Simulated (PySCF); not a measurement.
Ranking problems on computed properties.

Species are written as SMILES; each is one conformer at its optimised geometry, gas phase, non-relativistic unless stated. Electronic properties by PySCF.

The conformers computed, where there is a choice (atom-mapped SMILES and torsion angles):
- `[SiH3:1][CH2:2][CH2:3][SiH2:4][c:5]1[cH:6][cH:7][cH:8][s:9]1`: Si1–C2–C3–Si4 180°, C2–C3–Si4–C5 179°, C3–Si4–C5–C6 106°
- `[CH:1]#[C:2][Si@@H:3]([S:4][SiH3:5])[CH:6]1[CH2:7][CH2:8][CH2:9]1`: C2–Si3–S4–Si5 -50°, C2–Si3–C6–C7 172°
- `[CH3:1][CH2:2][Si@H:3]([SiH3:4])[c:5]1[cH:6][cH:7][cH:8][s:9]1`: C1–C2–Si3–Si4 177°, C2–Si3–C5–C6 -137°
- `[CH2:1]=[C:2]([CH3:3])[Si@@H:4]([C:5]#[C:6][SiH3:7])[S:8][CH3:9]`: C1–C2–Si4–C5 -4°, C2–Si4–S8–C9 -60°
- `[CH2:1]=[CH:2][CH2:3][N:4]([SiH3:5])/[N:6]=[CH:7]/[CH3:8]`: C1–C2–C3–N4 -123°, C2–C3–N4–Si5 80°, C3–N4–N6–C7 171°
- `[O:1]=[C:2]([SiH2:3][OH:4])[C:5]([F:6])([F:7])[F:8]`: O1–C2–Si3–O4 -1°, O1–C2–C5–F6 -125°, H–O4–Si3–C2 1°

Task: Rank by electronic spatial extent ⟨r²⟩ about the centre of nuclear charge, lowest first (CAM-B3LYP/def2-SVPD at PBE0-D3(BJ)/def2-SVP geometries).
A. `C#C[Si@@H](S[SiH3])C1CCC1`
B. `CC[Si@H]([SiH3])C1=CC=CS1`
C. `[SiH3]CC[SiH2]c1cccs1`
D. `C=C(C)[Si@@H](C#C[SiH3])SC`

Result: B (2234 bohr²), A (2405 bohr²), D (2775 bohr²), C (3239 bohr²).

Task: Give the two extremes of that set in Å².

Result: `CC[Si@H]([SiH3])c1cccs1`: 626 Å²; `[SiH3]CC[SiH2]c1cccs1`: 907 Å².

Task: Rank by smallest rotational constant, lowest first (PBE0-D3(BJ)/def2-SVP).
A. `C#C[Si@@H](S[SiH3])C1CCC1`
B. `[SiH3]CC[SiH2]c1cccs1`
C. `C=CCN([SiH3])/N=C/C`
D. `CC[Si@H]([SiH3])c1cccs1`
E. `C=C(C)[Si@@H](C#C[SiH3])SC`
F. `FC(F)(C([SiH2]O)=O)F`

Result: B (0.343 GHz), E (0.421 GHz), A (0.478 GHz), D (0.562 GHz), C (0.768 GHz), F (0.941 GHz).

Task: Rank by HOMO–LUMO gap, highest first (CAM-B3LYP/def2-SVPD at PBE0-D3(BJ)/def2-SVP geometries).
A. `C=C(C)[Si@@H](C#C[SiH3])SC`
B. `S([SiH3])[Si@@H](C1CCC1)C#C`
C. `CN(C)C1[N](C)[Al]([CH3])([CH3])<-[N]=1C`
D. `CC[Si@H]([SiH3])C1=CC=CS1`

Result: B (9.04 eV), C (8.44 eV), A (8.33 eV), D (8.19 eV).

Task: Give the two extremes of that set in kcal/mol.

Result: `CC[Si@H]([SiH3])c1cccs1`: 189 kcal/mol; `C#C[Si@@H](S[SiH3])C1CCC1`: 208 kcal/mol.

Task: Rank by static isotropic polarisability, lowest first (CAM-B3LYP/def2-SVPD at PBE0-D3(BJ)/def2-SVP geometries).
A. `CN(C)C1[N](C)[Al]([CH3])([CH3])<-[N]=1C`
B. `CC[Si@H]([SiH3])c1cccs1`
C. `C1C(CC1)[Si@H](S[SiH3])C#C`
D. `[SiH3]C#C[Si@H](C(C)=C)SC`

Result: A (134.9 au), C (140.3 au), B (145.4 au), D (148.0 au).

Task: Give the two extremes of that set as polarisability volumes in Å³.

Result: `CN(C)C1[N](C)[Al]([CH3])([CH3])<-[N]=1C`: 19.99 Å³; `C=C(C)[Si@@H](C#C[SiH3])SC`: 21.93 Å³.

Task: Rank by vertical ionisation energy, lowest first (ΔSCF CAM-B3LYP/def2-SVPD at PBE0-D3(BJ)/def2-SVP geometries).
A. `[SiH3]CC[SiH2]c1cccs1`
B. `c1c([Si@@H]([SiH3])CC)scc1`
C. `C#C[Si@@H](S[SiH3])C1CCC1`
D. `C=C(C)[Si@@H](C#C[SiH3])SC`

Result: B (8.49 eV), A (8.70 eV), D (8.84 eV), C (9.19 eV).

Task: Give the two extremes of that set in kJ/mol.

Result: `CC[Si@H]([SiH3])c1cccs1`: 820 kJ/mol; `C#C[Si@@H](S[SiH3])C1CCC1`: 886 kJ/mol.

Task: Rank by lowest triplet excitation (Tamm–Dancoff), highest first (TDA CAM-B3LYP/def2-SVPD at PBE0-D3(BJ)/def2-SVP geometries).
A. `CC[Si@H]([SiH3])c1cccs1`
B. `CN(C)C1[N](C)[Al]([CH3])([CH3])<-[N]=1C`
C. `S([Si@@H](C(C)=C)C#C[SiH3])C`
D. `C#C[Si@@H](S[SiH3])C1CCC1`

Result: D (4.84 eV), B (4.72 eV), C (4.14 eV), A (3.60 eV).

Wall-clock times: PBE0-D3(BJ)/def2-SVP geometry optimisation (6 runs, 11 to 21 atoms), 1.7 to 6.6 min each on one thread; TDDFT CAM-B3LYP/def2-SVPD (5 runs, 21 to 29 atoms), 1.9 to 19 min each on 1 to 2 threads. They ran on various Arm Neoverse and Intel Xeon processors. The times give a sense of scale, and aren't a controlled comparison. The hosts were shared with other jobs.
